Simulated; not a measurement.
```yaml
crystal:
  periodic: [false, false, false]
  atoms:
    - {symbol: C, position_ang: [2.095903, -0.353917, -0.036552]}
    - {symbol: C, position_ang: [-1.215098, 1.744103, -0.032610]}
    - {symbol: In, position_ang: [-0.045816, -0.072317, 0.003683]}
    - {symbol: N, position_ang: [-1.130063, -1.783766, 0.090140]}
    - {symbol: H, position_ang: [2.343839, -1.417504, -0.161461]}
    - {symbol: H, position_ang: [2.538592, 0.002360, 0.906019]}
    - {symbol: H, position_ang: [2.547712, 0.217214, -0.860937]}
    - {symbol: H, position_ang: [-2.270921, 1.528669, 0.185000]}
    - {symbol: H, position_ang: [-1.149362, 2.211467, -1.026997]}
    - {symbol: H, position_ang: [-0.837739, 2.465348, 0.707246]}
    - {symbol: H, position_ang: [-0.735059, -2.716921, 0.101974]}
    - {symbol: H, position_ang: [-2.141997, -1.824757, 0.124495]}
basis:
  gaussian: {orbitals: def2-SVP}
hamiltonian: {xc: {name: CCSD(T)}}
scf: {lower_state_search: off}
```

```sh
$ dft run in.yaml --threads 2 --pin off --events-out ev --progress --plain --max-ram 4352MiB
```

Output, abridged:

```
Error: YAML parse error: error: line 18 column 19: hamiltonian.xc: no functional is named "CCSD(T)"; the names, which are not case-sensitive, are SVWN5, SPW92, PBE, PBE0, PBEsol, revPBE, revPBE0, RPBE, rPW86-PBE, HSE06, wPBEh, LC-wPBE, HISS, HF, BLYP, B3LYP, B3LYP5, BHLYP, CAM-B3LYP, r2SCAN, r2SCANh, r2SCAN0, r2SCAN50, B97, wB97, wB97X, wB97X-V, B97M-V, wB97M-V, B2PLYP, B2GP-PLYP, PBE0-DH, PBE-QIDH
16 | basis:
17 |   gaussian: {orbitals: def2-SVP}
18 | hamiltonian: {xc: {name: CCSD(T)}}
19 | scf: {lower_state_search: off}
```

In this input the method's name isn't one that the program takes here. The input was rejected before any iteration.

Timing: the run behind this (12 atoms in its input) lasted 0.05 s of wall time on 2 threads of Arm Neoverse V2. The host was shared with other jobs. The program was a development build.
